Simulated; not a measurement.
The numbers below are computed, except where a source is named.
Species: No. Configuration: [Xe] 4f14 5d10 5f14 6s1 6p6 7s2 7p1 (not the ground configuration).

Level of theory: Dirac Kohn-Sham, LDA (Slater exchange, Perdew-Wang correlation), spin-unpolarised, spherical densities, point nucleus; open shells fill j = l - 1/2 first (a radial shooting solver on a logarithmic mesh with Libxc functionals).

Energy parts (hartree):
| part | energy |
|---|---|
| total | -36791.7394 |
| kinetic | 48485.4879 |
| electron-nucleus | -98205.8624 |
| Hartree | 13494.3922 |
| exchange-correlation | -565.7571 |

Orbitals (lengths in bohr, moments of r in powers of bohr; r(90%) holds 90 % of the orbital's charge):
orbital,occ.,eigenvalue (hartree),r(90%),small-component weight
1s1/2,2,-5508.670,0.0217,1.64e-01
2s1/2,2,-1071.757,0.0763,3.94e-02
2p1/2,2,-1036.222,0.0654,3.96e-02
2p3/2,4,-797.6040,0.0810,3.18e-02
3s1/2,2,-279.0763,0.186,1.37e-02
3p1/2,2,-263.0487,0.178,1.37e-02
3p3/2,4,-206.5885,0.207,1.14e-02
3d3/2,4,-182.5119,0.184,1.13e-02
3d5/2,6,-171.8586,0.191,1.07e-02
4s1/2,2,-75.20465,0.387,5.18e-03
4p1/2,2,-67.80182,0.387,5.07e-03
4p3/2,4,-52.32956,0.442,4.18e-03
4d3/2,4,-40.98143,0.442,3.96e-03
4d5/2,6,-38.27490,0.458,3.76e-03
4f5/2,6,-23.30339,0.448,3.42e-03
4f7/2,8,-22.54251,0.455,3.33e-03
5s1/2,2,-17.57209,0.769,1.84e-03
5p1/2,2,-14.48857,0.797,1.72e-03
5p3/2,4,-10.38919,0.915,1.38e-03
5d3/2,4,-5.96967,1.02,1.15e-03
5d5/2,6,-5.37047,1.06,1.07e-03
5f5/2,6,-0.50146,1.61,5.98e-04
5f7/2,8,-0.41293,1.68,5.64e-04
6s1/2,1,-2.58419,1.70,4.46e-04
6p1/2,2,-1.65458,1.92,3.59e-04
6p3/2,4,-1.01493,2.34,2.42e-04
6d3/2,0,-0.12329,4.38,8.26e-05
6d5/2,0,-0.09459,4.87,6.77e-05
7s1/2,2,-0.22909,4.96,5.18e-05
7p1/2,1,-0.09161,6.75,2.74e-05
7p3/2,0,-0.05341,8.42,1.74e-05

The highest occupied level is 7p1/2 at -2.493 eV. The configuration is held as typed, so some empty levels lie below it. The density falls to 0.001 e/bohr^3 at r = 5.22 bohr. Summed over all electrons, <r^2> = 97.12 bohr^2, which gives a Langevin (diamagnetic) susceptibility term of -76.9 x 10^-6 cm^3/mol.

Run time: the calculation behind this took 0.35 s on one thread (processor not recorded).
